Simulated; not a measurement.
Isolated molecules relaxed with PBE0-D4/def2-TZVP; ΔE leaves out vibrations. CCSD(T)/CBS is the MP2 limit (def2-TZVPP, def2-QZVPP) plus CCSD(T) − MP2 in def2-TZVPP, frozen cores. This one scheme is used for every species. Functionals use def2-TZVPP. B3LYP here is the variant with VWN-RPA as its local correlation; programs differ in this. Each species was taken in one conformer, which may not be the lowest.

`BCS[SiH2]F` + `BO` → `BO[SiH2]F` + `BCS`  (ligand exchange at the Si–S bond)

Q: Is it downhill or uphill in electronic energy at CCSD(T)/CBS, and by how much? (Best estimate.)

A: The calculation gave: Downhill: ΔE = -0.35 eV.

Q: What do these levels give: B97M-V, r2SCAN0-D4, B3LYP, r2SCAN0, CCSD/def2-SVP, CCSD(T)/def2-SVP? (Estimate.)

A: the program gave: B97M-V -0.32, r2SCAN0-D4 -0.32, B3LYP -0.38, r2SCAN0 -0.33, CCSD/def2-SVP -0.29, CCSD(T)/def2-SVP -0.26 eV.

Largest T1 diagnostic among the species: 0.014.

At CCSD(T), def2-SVP lies +0.09 eV from the extrapolated value and def2-TZVPP −0.02 eV. From r2SCAN to r2SCAN0 (25 % exact exchange), in def2-TZVPP and without D4, ΔE moves by −0.04 eV.

Wall-clock times of runs on species here (5 to 11 atoms): CCSD(T)/def2-SVP single point (4 runs), 0.3 to 3.8 s each; PBE0-D4/def2-TZVP vibrational analysis (4 runs), 13 s to 2 min each. They ran on 2 to 4 threads of Arm Neoverse V1 (where recorded). Some hosts were shared with other jobs. The program was a development build.
